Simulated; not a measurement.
Start from `OC(=S)O[SiH3]` and change one atom or group to get `OC(=S)[O][GeH3]`.

PBE0-D4/def2-TZVP geometries, multiplicity 1. Each molecule was computed in one conformer, which needn't be the lowest.

Scalar relativity is left out up to krypton.

| property | `OC(=S)O[SiH3]` |
| --- | --- |
| HOMO energy (PBE0/def2-TZVPP) / eV | -7.10 |
| size of the dipole moment (ωB97M-V/def2-TZVPP) / D | 0.59 |
| HOMO energy (B3LYP/def2-TZVPP) / eV | -6.85 |
| HOMO energy (PBE/def2-TZVPP) / eV | -5.86 |
| size of the dipole moment (B3LYP/def2-TZVPP) / D | 0.54 |
| size of the dipole moment (PBE/def2-TZVPP) / D | 0.64 |

Question: Give the same properties after the change, and the shifts. (Best estimate.)

Answer: The calculation gave: 
```json
{"property": "HOMO energy (PBE0/def2-TZVPP) / eV", "`OC(=S)[O][GeH3]`": "-6.56", "shift": "0.54"}
{"property": "size of the dipole moment (ωB97M-V/def2-TZVPP) / D", "`OC(=S)[O][GeH3]`": "4.27", "shift": "3.68"}
{"property": "HOMO energy (B3LYP/def2-TZVPP) / eV", "`OC(=S)[O][GeH3]`": "-6.31", "shift": "0.54"}
{"property": "HOMO energy (PBE/def2-TZVPP) / eV", "`OC(=S)[O][GeH3]`": "-5.35", "shift": "0.51"}
{"property": "size of the dipole moment (B3LYP/def2-TZVPP) / D", "`OC(=S)[O][GeH3]`": "4.15", "shift": "3.61"}
{"property": "size of the dipole moment (PBE/def2-TZVPP) / D", "`OC(=S)[O][GeH3]`": "4.06", "shift": "3.42"}
```

With PBE0 the HOMO rises by 0.54 eV and the LUMO rises by 0.34 eV, so the gap narrows by about 0.20 eV. PBE moves the HOMO by 0.51 eV and ωB97M-V by 0.53 eV. Dipoles are sizes alone; their direction can turn.

B3LYP here is the variant with VWN-RPA as its local correlation; programs differ in this.

Positive LUMOs are unbound, so they and the gaps depend on the basis.

Wall times of runs on species here (9 atoms): PBE0-D4/def2-TZVPP single point (2 runs), 3.2 to 3.5 s each; wB97M-V/def2-TZVPP single point (2 runs), 12 s each; PBE0-D4/def2-TZVP relaxation (2 runs), 32 to 35 s each. They ran on 4 threads of Arm Neoverse V1. The hosts were shared with other jobs. The program was a development build.
